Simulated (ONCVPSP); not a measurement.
## Debugging a pseudopotential input (plutonium, ONCVPSP 4.0.1)

Command:

```bash
oncvpspr.x < Pu.dat > Pu.out
```

Input:

```
# ATOM AND REFERENCE CONFIGURATION
# atsym  z   nc   nv     iexc    psfile
  Pu 94.00   13    5        4      upf
#
#   n    l    f
    1    0    2.00
    2    0    2.00
    2    1    6.00
    3    0    2.00
    3    1    6.00
    3    2   10.00
    4    0    2.00
    4    1    6.00
    4    2   10.00
    4    3   14.00
    5    0    2.00
    5    1    6.00
    5    2   10.00
    5    3    5.00
    6    0    2.00
    6    1    6.00
    6    2    1.00
    7    0    2.00
#
# PSEUDOPOTENTIAL AND OPTIMIZATION
# lmax
    3
#
#   l,   rc,      ep,       ncon, nbas, qcut
    0    2.25    0.00    4    8    5.20
    1    1.65    0.00    4    7    6.00
    2    3.25    0.00    4   14    5.70
    3    1.35    0.00    4    8   12.60
#
# LOCAL POTENTIAL
# lloc, lpopt,  rc(5),   dvloc0
    4    5    1.35    0.00
#
# VANDERBILT-KLEINMAN-BYLANDER PROJECTORs
# l, nproj, debl
    0    2    3.70
    1    3    3.50
    2    2    0.30
    3    3    1.20
#
# MODEL CORE CHARGE
# icmod, fcfact, rcfact
    3    4.00    1.20
#
# LOG DERIVATIVE ANALYSIS
# epsh1, epsh2, depsh
   -3.00    5.00    0.02
#
# OUTPUT GRID
# rlmax, drl
    6.00    0.01
#
# TEST CONFIGURATIONS
# ncnf
    4
# nvcnf
#   n    l    f
    5
    5    3    6.00
    6    0    2.00
    6    1    6.00
    6    2    0.00
    7    0    2.00
#
    5
    5    3    6.00
    6    0    2.00
    6    1    6.00
    6    2    0.00
    7    0    1.00
#
    5
    5    3    6.00
    6    0    2.00
    6    1    6.00
    6    2    0.00
    7    0    0.00
#
    6
    5    3    6.00
    6    0    2.00
    6    1    6.00
    6    2    0.00
    7    0    1.00
    7    1    1.00
#
```

This is an input that runs to its end, with one change: nbas of l = 2 set to 14. The unchanged file is no sound one. Note: ghosts flagged at negative energy: s at -68.8 eV, p3/2 at -245.7 eV; GHOST(+) flagged for d3/2 at 88.7 eV, p1/2 at 269.7 eV, f7/2 at 276.7 eV. A true bound ghost makes a file unfit for plane-wave use.

Task: How does the run end?

Result: The program refuses the input: "test_data: must have ncon+3 <= nbas <= ncon+5, l= 2".

```
ONCVPSP  (Optimized Norm-Conservinng Vanderbilt PSeudopotential)
relativistic version 4.0.1

test_data: must have ncon+3 <= nbas <= ncon+5, l=   2
 for nproj=2
ERROR: test_data found   1 ERROR; stopping
```
